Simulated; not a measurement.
Bonds to the group Y in Y-Bi(OH)2. Isolated molecules, 0 K electronic values unless said otherwise. Each species was relaxed from one start; no search for lower structures was made at this level. In the def2 sets, heavy atoms carry core potentials. Strings in code marks are SMILES.

Level of theory: CAM-B3LYP-D3(BJ)/def2-TZVP // PBE0-D3(BJ)/def2-SVP. All candidates: neutral, multiplicity 1.

| Item | Value |
|---|---|
| LUMO | 0.02 eV |
| HOMO–LUMO gap | 8.44 eV |
| HOMO | -8.42 eV |

### Question
Which member has these values?
A) `C=C[CH2][Bi]([OH])[OH]`
B) `C[C](C)(C)[Bi]([OH])[OH]`
C) `[CH3][Bi]([OH])[OH]` (O–Bi–O–H torsion 65°, O–Bi–O–H torsion -65°)
D) `C=CC[CH2][Bi]([OH])[OH]`

### Answer
D, `C=CC[CH2][Bi]([OH])[OH]`. The others give `[CH3][Bi]([OH])[OH]` (O–Bi–O–H torsion 65°, O–Bi–O–H torsion -65°): 0.15 eV, 9.11 eV, -8.97 eV; `C[C](C)(C)[Bi]([OH])[OH]`: 0.00 eV, 7.82 eV, -7.82 eV; `C=C[CH2][Bi]([OH])[OH]`: -0.07 eV, 7.89 eV, -7.95 eV
